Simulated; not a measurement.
Input:

```yaml
crystal:
  periodic: [false, false, false]
  atoms:
    - { symbol: Sn, position_ang: [0.0, 0.0, 0.0] }
    - { symbol: H, position_ang: [0.0, 0.0, 2.09] }
    - { symbol: O, position_ang: [1.8483, 0.0, -0.6527] }
    - { symbol: H, position_ang: [2.1646, -0.9521, -0.7693] }
    - { symbol: O, position_ang: [-0.9232, 1.5994, -0.6527] }
    - { symbol: H, position_ang: [-1.881, 1.3686, -0.8751] }
    - { symbol: O, position_ang: [-0.9232, -1.5994, -0.6527] }
    - { symbol: H, position_ang: [-1.3778, -2.065, 0.1197] }
    - { symbol: Si, position_ang: [1.4685, 2.2145, 0.8829] }
    - { symbol: H, position_ang: [2.5915, 1.761, 1.6982] }
    - { symbol: H, position_ang: [1.9726, 2.9559, -0.2694] }
    - { symbol: H, position_ang: [0.6081, 3.0831, 1.681] }
    - { symbol: H, position_ang: [0.5652, 0.8524, 2.1195] }
basis:
  gaussian: { orbitals: def2-mTZVP }
hamiltonian:
  xc: hf
relax:
  f_tol: 0.15
  max_steps: 25
  restrain:
    - { distance: [0, 8], at: 2.5, k: 30.0 }
    - { distance: [12, 1], at: 0.66, k: 30.0 }
    - { distance: [0, 1], at: 2.94, k: 30.0 }
    - { distance: [12, 8], at: 2.66, k: 30.0 }
```

Launched with:

```bash
$ dft run input.yaml --threads 4 --pin off --max-ram 5120MiB --backend cpu --events-out ev --progress --plain --runs-dir out
```

Hardware: 4 threads of Arm Neoverse V2 (shared host).

Question: Roughly how long does this run take, and how much memory?

Answer: 46 s, with a peak of 0.48 GiB, for 18 ionic steps.
